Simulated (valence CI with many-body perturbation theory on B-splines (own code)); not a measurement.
**Level structure of Og37+**

Calculated by configuration interaction combined with many-body perturbation theory (CI+MBPT): three valence electrons over a frozen Dirac-Fock core [Xe] 4f14 5d10, a basis of 7 s, 7 p, 7 d, 7 f, 4 g, 2 h functions for each j, with the one-electron correlation potential Σ1, the two-electron term Σ2, the three-electron term Σ3, Breit, model QED; selected CI, second order for the rest, scaled by the run's own slope (own B-spline code, finite nucleus).

The last digits are not significant, and no measured levels were compared; by estimate large intervals hold to a few tenths of a per cent, small ones and those within an open d or f shell to about a per cent. Excitations out of the core, of the other parity, are not computed and may begin above about 184 eV (a cautious bound); beyond it only levels of the ground parity were kept, without lifetimes. The start configuration was taken from a lighter ion of the sequence.

Levels 46 to 90 of 147, with energies above the lowest level, (5f5/2^3) J=9/2. "Leading %" is the weight of the configuration and term that name the level; weights of strongly mixed levels are sums over their largest components and can fall short. In the jj column 3d3/2^4 stands for four electrons in 3d with j = 3/2. Lifetimes count E1, E2, E3, M1 and M2 decay at the calculated energies, and are blank where another channel may lead or the interval is too uncertain; long ones can be off by a factor of two.

```csv
No.,Configuration,Term,J,E (cm⁻¹),Leading %,g,Lifetime,Leading jj
46,5f2 6s,4H,9/2,355200,55,1.032,1.68 μs,5f5/2 5f7/2 6s (99 %)
47,5f2 6s,4F,7/2,358750,82,1.160,932 ns,5f5/2 5f7/2 6s (100 %)
48,5f2 6s,2H,9/2,367960,46,1.074,491 ns,5f5/2 5f7/2 6s (99 %)
49,5f2 6s,4F,5/2,368340,58,1.018,571 ns,5f5/2 5f7/2 6s (98 %)
50,5f2 6s,2F,7/2,373730,44,0.998,318 ns,5f5/2 5f7/2 6s (98 %)
51,5f3,2F°,5/2,385230,55,1.020,20.7 μs,5f7/2^3 (81 %)
52,5f2 6s,2I,13/2,388680,63,1.129,641 ns,5f5/2 5f7/2 6s (93 %)
53,5f2 6s,4P,3/2,390530,62,1.356,474 ns,5f5/2 5f7/2 6s (98 %)
54,5f2 6s,4P,5/2,390730,49,1.266,365 ns,5f5/2 5f7/2 6s (100 %)
55,5f2 6s,2I,11/2,395880,74,0.963,474 ns,5f5/2 5f7/2 6s (98 %)
56,5f3,2F°,7/2,401060,62,1.116,13.4 μs,5f7/2^3 (92 %)
57,5f2 6s,2P,3/2,404840,44,1.293,143 ns,5f5/2 5f7/2 6s (96 %)
58,5f2 6s,2P,1/2,414740,73,1.199,138 ns,5f5/2 5f7/2 6s (98 %)
59,5f2 6s,4H,13/2,466110,63,1.171,542 ns,5f7/2^2 6s (93 %)
60,5f2 6s,4F,9/2,469310,54,1.220,578 ns,5f7/2^2 6s (100 %)
61,5f2 6s,2H,11/2,480750,60,1.051,215 ns,5f7/2^2 6s (97 %)
62,5f2 6s,2F,7/2,481820,54,1.055,253 ns,5f7/2^2 6s (99 %)
63,5f2 6s,2D,5/2,498460,51,1.325,239 ns,5f7/2^2 6s (100 %)
64,5f2 6s,2P,3/2,508040,46,1.067,134 ns,5f7/2^2 6s (97 %)
65,5f 6s2,2F°,5/2,530600,98,0.853,911 ns,5f5/2 6s^2 (98 %)
66,5f2 6s,2S,1/2,557040,71,1.948,120 ns,5f7/2^2 6s (97 %)
67,5f 6s2,2F°,7/2,637240,99,1.139,345 ns,5f7/2 6s^2 (99 %)
68,5f2 6p,4I°,9/2,721480,55,0.824,46.5 ps,5f5/2^2 6p1/2 (100 %)
69,5f2 6p,2G°,7/2,744030,42,0.859,41.3 ps,5f5/2^2 6p1/2 (100 %)
70,5f2 6p,4G°,5/2,745390,47,0.772,45.1 ps,5f5/2^2 6p1/2 (99 %)
71,5f2 6p,2D°,3/2,758240,44,0.822,42.5 ps,5f5/2^2 6p1/2 (98 %)
72,5f2 6p,2P°,1/2,801500,44,0.672,44.1 ps,5f5/2^2 6p1/2 (98 %)
73,5f2 6p,4I°,11/2,834890,51,0.996,44.5 ps,5f5/2 5f7/2 6p1/2 (100 %)
74,5f2 6p,4H°,9/2,835460,28,1.034,43.9 ps,5f5/2 5f7/2 6p1/2 (100 %)
75,5f2 6p,4G°,7/2,840120,36,1.033,44.5 ps,5f5/2 5f7/2 6p1/2 (100 %)
76,5f2 6p,4F°,5/2,845140,37,1.108,43.9 ps,5f5/2 5f7/2 6p1/2 (100 %)
77,5f2 6p,2H°,9/2,852630,32,1.041,42.0 ps,5f5/2 5f7/2 6p1/2 (100 %)
78,5f2 6p,2F°,7/2,858440,36,1.090,41.3 ps,5f5/2 5f7/2 6p1/2 (100 %)
79,5f2 6p,4D°,3/2,866760,27,1.196,44.3 ps,5f5/2 5f7/2 6p1/2 (98 %)
80,5f2 6p,2K°,13/2,870570,49,1.017,44.7 ps,5f5/2 5f7/2 6p1/2 (96 %)
81,5f2 6p,4P°,1/2,876440,48,1.756,44.7 ps,5f5/2 5f7/2 6p1/2 (100 %)
82,5f2 6p,2H°,11/2,878680,48,1.079,41.4 ps,5f5/2 5f7/2 6p1/2 (95 %)
83,5f2 6p,2D°,5/2,878680,28,1.098,42.0 ps,5f5/2 5f7/2 6p1/2 (98 %)
84,5f2 6p,4D°,3/2,895370,38,1.303,41.2 ps,5f5/2 5f7/2 6p1/2 (99 %)
85,5f2 6p,4G°,11/2,952440,39,1.141,42.5 ps,5f7/2^2 6p1/2 (95 %)
86,5f2 6p,2F°,7/2,955740,33,1.191,42.4 ps,5f7/2^2 6p1/2 (100 %)
87,5f 6s 6p,4G,5/2,960230,63,0.726,1.08 ns,5f5/2 6s 6p1/2 (100 %)
88,5f2 6p,2I°,13/2,962260,39,1.081,42.3 ps,5f7/2^2 6p1/2 (96 %)
89,5f2 6p,2G°,9/2,963140,35,1.084,42.4 ps,5f7/2^2 6p1/2 (100 %)
90,5f2 6p,2P°,3/2,984940,30,1.302,42.2 ps,5f7/2^2 6p1/2 (99 %)
```

The run behind this took 1.9 min of wall time on one thread of Intel Xeon at 2.3 GHz. The host was shared, so the time is rough.
